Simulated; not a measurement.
All-electron atom: Am XLIII in [Kr] 4d10 4f7.

Method: Dirac Kohn-Sham, exchange-only B88, spin-unpolarised, spherical densities, point nucleus; open shells are shared between the two j in proportion to 2j + 1; computed with a radial shooting solver on a logarithmic mesh with Libxc functionals.

Energy parts (eV):
| part | energy |
|---|---|
| total | -802134.17 |
| kinetic | 1009661.82 |
| electron-nucleus | -2000401.00 |
| Hartree | 200505.88 |
| exchange | -11900.87 |

Orbitals (lengths in bohr, moments of r in powers of bohr; <r^-3> diverges for s and p1/2; r(90%) holds 90 % of the orbital's charge):
orbital  occ.  eigenvalue (eV)  <r^-3>      <r^2>  r(90%)      <r>
1s1/2       2        -127058.7       -  0.0002381  0.0241  0.01299
2s1/2       2        -25395.44       -   0.003490  0.0852  0.05370
2p1/2       2        -24566.39       -   0.002389  0.0736  0.04330
2p3/2       4        -20063.53   39760   0.003550  0.0878  0.05396
3s1/2       2        -7711.828       -    0.02245   0.206   0.1396
3p1/2       2        -7339.207       -    0.02010   0.198   0.1309
3p3/2       4        -6283.513   10110    0.02604   0.224   0.1497
3d3/2       4        -5708.475    1804    0.01942   0.200   0.1287
3d5/2       6        -5497.927    1363    0.02098   0.207   0.1342
4s1/2       2        -3115.811       -    0.09721   0.418   0.2934
4p1/2       2        -2946.983       -    0.09564   0.418   0.2899
4p3/2       4        -2638.618    3039     0.1174   0.461   0.3218
4d3/2       4        -2376.206   527.8     0.1118   0.458   0.3121
4d5/2       6        -2317.025   390.8     0.1179   0.469   0.3209
4f5/2       3        -1985.551   104.4    0.09981   0.445   0.2957
4f7/2       4        -1968.145   97.82     0.1023   0.449   0.2996
5s1/2       0        -1645.831       -     0.3169   0.741   0.5328
5p1/2       0        -1568.237       -     0.3241   0.752   0.5377
5p3/2       0        -1451.933    1182     0.3779   0.810   0.5809
5d3/2       0        -1331.564   205.0     0.3902   0.830   0.5880
5d5/2       0        -1308.669   152.6     0.4050   0.845   0.5992
5f5/2       0        -1164.813   40.32     0.4095   0.862   0.6000
5f7/2       0        -1158.015   37.86     0.4155   0.867   0.6045

The highest occupied level is 4f7/2 at -1968.1 eV. Summed over all electrons, <r^2> = 3.138 bohr^2, which gives a Langevin (diamagnetic) susceptibility term of -2.49 x 10^-6 cm^3/mol. The density falls to 0.001 e/bohr^3 at r = 0.95 bohr.

Run on one thread of a shared host, so times are rough (Arm Neoverse N1): 0.19 s of CPU time, 0.19 s wall, 14 iterations on 2476 mesh points.
